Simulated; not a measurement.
One change: `FC1(Br)CC1` becomes `OC1(F)CC1`.

PBE0-D4/def2-TZVP geometries, multiplicity 1. Each molecule was computed in one conformer, which needn't be the lowest.

Scalar relativity is left out up to krypton. Spin–orbit coupling is left out; it splits and shifts lone-pair levels of the heavy atoms by tenths of an eV.

```
                                      property  `FC1(Br)CC1`
            HOMO energy (PBE0/def2-TZVPP) / eV         -7.80
           HOMO energy (B3LYP/def2-TZVPP) / eV         -7.57
       HOMO–LUMO gap (ωB97M-V/def2-TZVPP) / eV         11.95
         HOMO energy (ωB97M-V/def2-TZVPP) / eV        -10.05
size of the dipole moment (PBE/def2-TZVPP) / D          2.09
           HOMO–LUMO gap (PBE/def2-TZVPP) / eV          5.29
```

(1) What does the change do to each property? (Best estimate.)

Results:

(1) Computed: 
| property | `OC1(F)CC1` | shift |
| --- | --- | --- |
| HOMO energy (PBE0/def2-TZVPP) / eV | -7.94 | -0.14 |
| HOMO energy (B3LYP/def2-TZVPP) / eV | -7.74 | -0.17 |
| HOMO–LUMO gap (ωB97M-V/def2-TZVPP) / eV | 12.83 | 0.88 |
| HOMO energy (ωB97M-V/def2-TZVPP) / eV | -10.29 | -0.24 |
| size of the dipole moment (PBE/def2-TZVPP) / D | 1.76 | -0.33 |
| HOMO–LUMO gap (PBE/def2-TZVPP) / eV | 6.70 | 1.41 |

With PBE0 the HOMO falls by 0.14 eV and the LUMO rises by 1.30 eV, so the gap widens by about 1.44 eV. PBE moves the HOMO by 0.02 eV and ωB97M-V by -0.24 eV. Dipoles are sizes alone; their direction can turn.

Positive LUMOs are unbound, so they and the gaps depend on the basis.

B3LYP here is the variant with VWN-RPA as its local correlation; programs differ in this.

Wall times of runs on species here (9 to 10 atoms): PBE0-D4/def2-TZVPP single point (2 runs), 1 to 1.6 s each; B97M-V/def2-TZVPP single point, 2.5 s; wB97M-V/def2-TZVPP single point (2 runs), 3.3 to 6.5 s each; PBE0-D4/def2-TZVP relaxation (2 runs), 8.5 to 13 s each; PBE0-D4/def2-TZVP vibrational analysis, 48 s. They ran on 4 threads of AMD EPYC 9R45 or Arm Neoverse V2. The hosts were shared with other jobs. The program was a development build.
